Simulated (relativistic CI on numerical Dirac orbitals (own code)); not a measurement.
## Db⁴¹⁺: sensitivity of the levels to the model

Base calculation: Dirac-Coulomb-Breit CI, separate exchange-only KLI orbitals for each configuration, a model potential for QED, unscaled Slater integrals.

Configuration list (outside the closed core [Kr] 4d10): 4f14.5s2.5p2, 4f14.5s.5p3, 4f14.5s2.5p.5d, 4f14.5p4, 4f14.5s2.5d2, 4f14.5s2.5p.5f, 4f14.5s.5p2.5d, 4f14.5s2.5p.5g, 4f14.5s2.5f2, 4f14.5s.5p2.5f, 4f14.5p2.5d2, 4f12.5s2.5p4, 4f14.5s2.5d.5f, 4f14.5s.5p2.5g, 4f14.5p3.5d, 4f14.5s.5p.5d2. Levels of other configurations are missing.

Variants: (1) one mean potential for all configurations. Shifts of the energy above 4f14.5s2.5p2 3P_0, in eV, for the lowest level and the first level of each name with at least 55 % of one term (blank where a level changes its place among those of its configuration and J or its character, or is not in the variant):

| Level | Base | Δ(1) |
| --- | --- | --- |
| 4f14.5s2.5p2 3P_0 | 0.000 | 0.000 |
| 4f14.5s2.5p2 3P_1 | 169.205 | -0.027 |
| 4f14.5s2.5p2 1D_2 | 172.546 | -0.027 |
| 4f14.5s2.5p.5d 3F°_2 | 315.749 | -0.145 |
| 4f14.5s2.5p2 3P_2 | 344.459 | -0.053 |
| 4f14.5s2.5p2 1S_0 | 351.937 | -0.054 |
| 4f14.5s.5p3 3D°_3 | 437.760 | -0.095 |
| 4f14.5s.5p3 3P°_0 | 442.030 | -0.097 |
| 4f14.5s.5p3 1D°_2 | 449.761 | -0.098 |
| 4f14.5s2.5p.5d 3P°_0 | 498.676 | -0.141 |
| 4f14.5s2.5p.5d 3P°_1 | 498.924 | -0.141 |
| 4f14.5s2.5p.5d 3F°_4 | 519.548 | -0.144 |
| 4f14.5s2.5p.5f 3G_3 | 531.595 | -0.271 |
| 4f14.5s2.5p.5d 3D°_3 | 534.627 | -0.141 |
| 4f14.5s2.5p.5d 1P°_1 | 536.821 | -0.141 |
| 4f14.5p4 3P_2 | 545.504 | -0.168 |
| 4f14.5p4 1S_0 | 552.064 | -0.169 |
| 4f14.5s.5p2.5d 5D_0 | 573.784 | -0.205 |
| 4f14.5s.5p2.5d 3P_0 | 607.364 | -0.220 |
| 4f14.5s.5p2.5d 3G_5 | 611.599 | -0.198 |

At this charge energies of transitions that change n are usually good to better than 1 %, and those within a shell (Δn = 0) to a few per cent.

Ionisation energy from the two ground configurations alone: base 1732.91 eV.

LS names give the leading component of a level, which can be under half, so a name can repeat, a term be missing and a line seem to break the LS rules.

Time and hardware: of two timed runs behind this, the shorter needed 0.45 s of wall time and the longer 1 s, on one thread (processor not recorded).
